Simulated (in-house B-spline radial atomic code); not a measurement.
At²⁺. Computed with a B-spline radial atomic code. Model: all-electron spherical atom, spin shells full or empty, radial basis limit, no spin-orbit coupling, Breit or QED, empty-state partial waves extrapolated as (l+1/2)^-4, RPA, G0W0 and static COHSEX of the highest shell as one setting changes (uncorrelated shells keep exact exchange).

Without the two-electron picture change, core correlation of heavy ions comes too large.

Given: element At; charge 2; filled core Xe; hamiltonian one-electron scalar X2C; mean-field start HSE06; highest l of empty states 9; nuclear rms radius 5.5391 fm; highest mean-field shell 6p up.

Shell: 4f 7 7, 5d 5 5, 6s 1 1, 6p 3 0 (electrons up and down).

```
lowest nl shells left uncorrelated  RPA correlation energy (hartree)  G0W0 level (eV)  G0W0 minus most complete (meV)  COHSEX level (eV)  linearised minus solved G0W0 (meV)
                                 0                           -7.3636          -29.092                               0            -30.832                               -15.6
                                 1                           -7.1061          -29.092                             0.1            -30.832                               -15.6
                                 2                            -6.888          -29.092                             0.2            -30.832                               -15.6
                                 3                           -6.2584          -29.091                             0.6            -30.832                               -15.6
                                 4                           -6.0571          -29.091                             0.4            -30.832                               -15.6
                                 5                           -5.4321          -29.093                            -1.7            -30.837                               -15.6
                                 6                                 ?                ?                               ?                  ?                                   ?
                                 7                           -4.2025          -29.091                             0.4            -30.831                               -15.6
                                 8                           -3.6377          -29.108                           -16.4            -30.868                               -15.8
                                 9                           -2.6755          -29.093                            -1.5            -30.842                               -15.6
                                10                           -1.3131          -29.031                              61            -30.724                               -15.1
                                11                           -1.1836          -29.033                            58.6             -30.73                               -15.1
                                12                          -0.79135          -29.028                            63.6             -30.72                               -15.2
                                13                                 ?                ?                               ?                  ?                                   ?
                                14                         -0.053949          -28.815                           277.2            -29.987                               -12.4
```

(1) What follows for lowest nl shells left uncorrelated = 13?

(2) What follows for lowest nl shells left uncorrelated = 6?

Results:

(1) RPA correlation energy -0.14015 hartree; G0W0 level -28.748 eV; G0W0 minus most complete 343.8 meV; COHSEX level -30.184 eV; linearised minus solved G0W0 -13.6 meV.

(2) RPA correlation energy -4.3899 hartree; G0W0 level -29.089 eV; G0W0 minus most complete 3 meV; COHSEX level -30.826 eV; linearised minus solved G0W0 -15.6 meV.

Timing: 15 timed runs behind this took 2.4 to 11 s of wall time each (median 6.8 s), on one thread of Arm Neoverse V1. The hosts were shared with other jobs, which can slow a run.
